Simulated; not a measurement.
Reaction (ligand exchange at a Zn–N bond): `[CH3][Zn][N](C)C` + `F[Si](F)(F)S` → `[CH3][Zn][S][Si](F)(F)F` + `CNC`

Calculated with an electronic-structure code (gas phase, PBE0-D4/def2-TZVP geometries, no zero-point term in ΔE). CCSD(T)/CBS adds triple-zeta CCSD(T) − MP2 to the extrapolated MP2 energy (def2 sets, frozen cores). DFT in def2-TZVPP. Scalar relativity is left out up to krypton. Each species was taken in one conformer, which may not be the lowest.

| species | BHLYP energy (Eh) |
| --- | --- |
| `[CH3][Zn][N](C)C` | -1953.77910 |
| `F[Si](F)(F)S` | -988.11662 |
| `[CH3][Zn][S][Si](F)(F)F` | -2806.81464 |
| `CNC` | -135.12884 |

(1) Work out ΔE.

Largest T1 diagnostic among the species: 0.014.

Answers

(1) ΔE = (-2806.81464) + (-135.12884) − (-1953.77910) − (-988.11662) = -0.04776 Eh = -125.4 kJ/mol. CCSD(T)/CBS gives -119.2 kJ/mol.

Leaving LDA and LC-ωPBE aside and taking each functional with its dispersion term where it has one, the values, not all of them listed here, spread over 20.9 kJ/mol, from BHLYP-D4 to BLYP-D4. LDA lies +8.3 kJ/mol from PBE without D4. From PBE to PBE0 (25 % exact exchange), in def2-TZVPP and without D4, ΔE moves by −9.6 kJ/mol. In def2-TZVPP, CCSD(T) changes the Hartree–Fock value by +26.7 kJ/mol (the triples alone add +2.6 kJ/mol) and MP2 by +28.2 kJ/mol.

Wall times of runs on species here (6 to 14 atoms): BLYP-D4/def2-TZVPP single point (4 runs), 1.4 to 5.5 s each on 2 threads, plus one NVIDIA H100 GPU for one of the runs; PBE0-D4/def2-TZVP vibrational analysis (4 runs), 67 s to 2.3 min each on 2 threads, plus one NVIDIA H100 GPU for 2 of the runs. The processor was AMD EPYC 7R13 (where recorded). Some hosts and some GPUs were shared, and the program was a development build.
